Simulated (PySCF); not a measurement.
C2H5O2 (SMILES CC(O)=[OH+]), charge +1, singlet, geometry from GFN2-xTB.

Here is a job for PySCF.
```python
from pyscf import gto, scf, dft

mol = gto.M(
    atom='''
C    -0.05075687    0.03312616   -0.00106988
O     0.11377432    1.30478316   -0.05777828
O    -1.23877575   -0.41055690    0.02708311
H    -1.95695509    0.25637179    0.00329567
C     1.04903561   -0.93384435    0.03298616
H     2.03083415   -0.46821058    0.00540150
H     0.96274621   -1.55815232    0.92681972
H     0.94995395   -1.63357894   -0.80169884
H     1.02375979    1.65406907   -0.07975445
''',
    basis='def2-sv(p)',
    charge=1,
    verbose=4,
)

mf = dft.RKS(mol)
mf.xc = 'mn15'
mf.kernel()
```

Task: What does this run give for the total energy, HOMO energy, Mulliken (on the basis functions themselves) charges in atom order, HOMO-LUMO gap, nuclear repulsion energy?

Result: 
The total energy is -228.934886 Ha. The HOMO energy comes out as -17.86 eV and the Mulliken (on the basis functions themselves) charges in atom order comes out as C1 0.22, O2 -0.21, O3 -0.18, H4 0.41, C5 -0.27, H6 0.17, H7 0.23, H8 0.23, H9 0.42. The HOMO-LUMO gap is 11.23 eV and the nuclear repulsion energy is 131.0274 Eh.
